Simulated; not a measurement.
Program: an electronic-structure code.

input.yaml

```yaml
crystal:
  periodic: [false, false, false]
  atoms:
    - { symbol: Si, position_ang: [0.075054, -0.123333, -0.066665] }
    - { symbol: "N", position_ang: [-0.021509, -0.126024, 1.680137] }
    - { symbol: C, position_ang: [-1.25838, -0.380062, 2.424974] }
    - { symbol: H, position_ang: [-2.01133, -0.892142, 1.707346] }
    - { symbol: H, position_ang: [-1.250499, -1.00063, 3.301495] }
    - { symbol: H, position_ang: [-1.731854, 0.560586, 2.633249] }
    - { symbol: C, position_ang: [1.112956, 0.241737, 2.56073] }
    - { symbol: H, position_ang: [1.274865, -0.405635, 3.421888] }
    - { symbol: H, position_ang: [2.128594, 0.263445, 2.024899] }
    - { symbol: H, position_ang: [0.956809, 1.261232, 2.910775] }
    - { symbol: H, position_ang: [1.520206, 0.252658, -0.36055] }
    - { symbol: O, position_ang: [-0.764493, 1.179325, -0.622969] }
    - { symbol: C, position_ang: [-2.037371, 1.327563, -1.003669] }
    - { symbol: H, position_ang: [-2.519317, 1.903388, -0.177805] }
    - { symbol: H, position_ang: [-2.244079, 1.887217, -1.877364] }
    - { symbol: H, position_ang: [-2.543206, 0.389541, -1.060177] }
    - { symbol: H, position_ang: [-0.526819, -1.310414, -0.625387] }
basis:
  gaussian: { orbitals: def2-SVP }
hamiltonian:
  xc: hf
md:
  timestep: 0.5
  n_steps: 25
  ensemble: nvt
  temperature: 1500.0
  initial_velocities: maxwell_boltzmann
  seed: 147577
```

Command:

```bash
$ dft run input.yaml --threads 2 --pin off --max-ram 3072MiB --backend cpu --events-out ev --progress --plain --runs-dir out
```

Question: What does the program answer?

Answer: The input was rejected before any iteration.

```
Error: YAML parse error: error: line 28 column 13: unknown variant `nvt`, expected one of nve, nve_milne, nvt_langevin, nvt_nose_hoover, npt_langevin
  --> <input>:28:13
   |
26 |   timestep: 0.5
27 |   n_steps: 25
28 |   ensemble: nvt
   |             ^ unknown variant `nvt`, expected one of nve, nve_milne, nvt_langevin, nvt_nose_hoover, npt_langevin
29 |   temperature: 1500.0
30 |   initial_velocities: maxwell_boltzmann
```

Cost: the run behind this (17 atoms in its input) lasted 0.02 s of wall time on 2 threads of Arm Neoverse V1. The host was shared, and the program was a development build.
